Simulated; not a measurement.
Ideal-gas functions of `O=C1N[Si]1(O)F` at 600 K and 1 bar, from a frequency run at PBE0-D4/def2-TZVP.

Molar mass 107.12 g/mol, point group C1 (symmetry number 1), electronic degeneracy 1, moments of inertia 87.321, 239.864, 272.008 u Å². Harmonic wavenumbers (cm⁻¹, unscaled): 120, 236, 253, 314, 348, 459, 465, 623, 685, 690, 814, 963, 996, 1106, 1177, 1897, 3530, 3917.

Use S(trans) = R[1.5 ln M + 2.5 ln T − 1.1517]; rotational temperatures θ = 24.2544 K / I; S(rot) = R[ln(√π/σ · √(T³/θAθBθC)) + 1.5]; for each mode x = 1.438777 ν̃/T, S = R[x/(eˣ − 1) − ln(1 − e⁻ˣ)] and H = RT x/(eˣ − 1); 1 cm⁻¹ = 0.0119627 kJ/mol; R = 8.31446 J/(mol·K).

Problem. By hand: the entropy, in J/(mol·K).

Solution. Translation 181.7. Rotation: θ = 0.2778, 0.1011, 0.0892 K, giving 121.9. Vibration, mode by mode: 18.70, 13.16, 12.60, 10.87, 10.06, 7.92, 7.83, 5.71, 5.06, 5.02, 3.96, 2.99, 2.81, 2.28, 1.99, 0.49, 0.02, 0.01, in all 111.5. Electronic 0.0. Sum 415.1 J/(mol·K).

Problem. By hand: H − E and G − E in kJ/mol, counted from the electronic energy.

Solution. Zero-point energy ½ × 18593 × 0.0119627 = 111.2; thermal vibration 35.9; translation, rotation and pV give 4 RT = 20.0. H − E = 167.1 kJ/mol, and G − E = 167.1 − 600 × 415.1/1000 = -82.0 kJ/mol.

Vibration gives 27 % of the entropy, 18.7 J/(mol·K) of it from the mode under 150 cm⁻¹: soft modes count most, and the harmonic formula is weakest for them. The sum counts one conformer and one mirror image; others add a mixing term.

Wall times of runs on this molecule (8 atoms): PBE0-D4/def2-TZVP relaxation, 37 s; PBE0-D4/def2-TZVP vibrational analysis, 2 min. They ran on 4 threads of Arm Neoverse V1. The hosts were shared, and the program was a development build.
